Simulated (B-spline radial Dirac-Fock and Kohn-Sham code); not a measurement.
## Cm³⁺: non-radiative channels of the L3 vacancy

System: curium as Cm³⁺, configuration 1s2 2s2 2p6 3s2 3p6 3d10 4s2 4p6 4d10 4f14 5s2 5p6 5d10 5f7 6s2 6p6, inside a Watson sphere of charge -3 and radius 2.2 Å (a model of the Madelung potential; inside it an electron's potential energy is raised by 19.6 eV).

Method: one-electron (LDA, Dirac) transition rates at Dirac-Fock energies. Computed with a radial finite-basis atomic code. Kinetic energies are configuration averages from the vacuum level; the two-hole energies are estimated from single-hole states.

```
transition  kinetic energy (eV)  width (meV)  share (%)
   L3-M1M3               7683.0          150        3.1
   L3-M2M3               8067.8          258        5.4
   L3-M2M5               8892.4         89.0        1.8
   L3-M3M3               9172.6          280        5.8
   L3-M3M4               9785.2          320        6.6
   L3-M3M5              10007.5          398        8.3
   L3-M4M5              10608.5          853       17.7
   L3-M5M5              10827.8          528       11.0
   L3-M3N2              12546.4         62.8        1.3
   L3-M3N3              12848.7          119        2.5
   L3-M3N4              13135.2         74.8        1.6
   L3-M3N5              13190.5         91.3        1.9
   L3-M5N3              13681.7         71.4        1.5
   L3-M4N5              13808.6          140        2.9
   L3-M5N4              13968.8          170        3.5
   L3-M5N5              14025.1          199        4.1
```

The listed channels hold 79 % of the non-radiative rate. Summed by principal shells, of 4.81 eV in all: LMM 62.5 %, LMN 27.5 %, LMO 5.5 %, LNN 2.8 %, LNO 1.1 %, LMP 0.4 %.
